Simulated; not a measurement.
## Energy profile

The step: CH₆N₂Si ([CH3][Si]([NH])[NH2]) + H₂ → CH₆N₂Si ([CH2][Si]([NH2])[NH2]) + H₂; bonds formed: H2–H4, N6–H12; bonds broken: H2–H12, C3–H4 (atoms numbered as in the saddle structure below).

```csv
atom,x (Å),y (Å),z (Å)
Si1,-0.1865,0.5321,0.0985
H2,0.0024,-2.2683,-0.7240
C3,1.1447,-0.0758,-0.9051
H4,0.7279,-1.3098,-0.7992
N5,-0.0559,1.5741,1.4118
N6,-1.4386,-0.5089,-0.0818
H7,2.1718,0.1092,-0.5955
H8,1.0086,0.0942,-1.9726
H9,-0.7327,1.6285,2.1553
H10,0.6725,2.2659,1.4794
H11,-2.3475,-0.5540,0.3439
H12,-0.9667,-1.4874,-0.4106
```

Electronic energies by CCSD(T) at an estimated basis limit (MP2 extrapolated from triple and quadruple zeta, plus CCSD(T) − MP2 in triple zeta), on PBE0-D4/def2-TZVP structures; CH$_{8}$N$_{2}$Si, singlet; no counterpoise correction. Computed with an electronic-structure code (basis: def2-TZVPP and def2-QZVPP); correlated methods freeze the cores. Extrapolation: Hartree–Fock as exp(−7.88 √X), correlation as X^−2.97.

Give the profile in kcal/mol, counted from the separated reactants. (An estimate is asked for; the value comes from the calculation.)

By the calculation:
```json
{"point": "separated: CH$_{6}$N$_{2}$Si (linked as [CH3][Si]([NH])[NH2]; Si1, C3, H4, N5, N6, H7, H8, H9, H10, H11; singlet) + H$_{2}$ (H2, H12; singlet)", "kcal/mol": "0.00"}
{"point": "start structure", "kcal/mol": "-1.22"}
{"point": "saddle", "kcal/mol": "46.41"}
{"point": "end structure", "kcal/mol": "6.14"}
{"point": "separated: CH$_{6}$N$_{2}$Si (linked as [CH2][Si]([NH2])[NH2]; Si1, C3, N5, N6, H7, H8, H9, H10, H11, H12; singlet) + H$_{2}$ (H2, H4; singlet)", "kcal/mol": "6.98"}
```

T1 diagnostic: at most 0.019.

For scale, one of the runs: CCSD(T)/def2-TZVPP, 247 basis functions, launched by `dft run in.yaml --threads 4 --pin off --events-out ev --progress --plain --max-ram 9574MiB`. The run took 120 s on 4 CPU threads of an Arm Neoverse V1 (shared host), with 5.1 GiB of host memory at its peak.
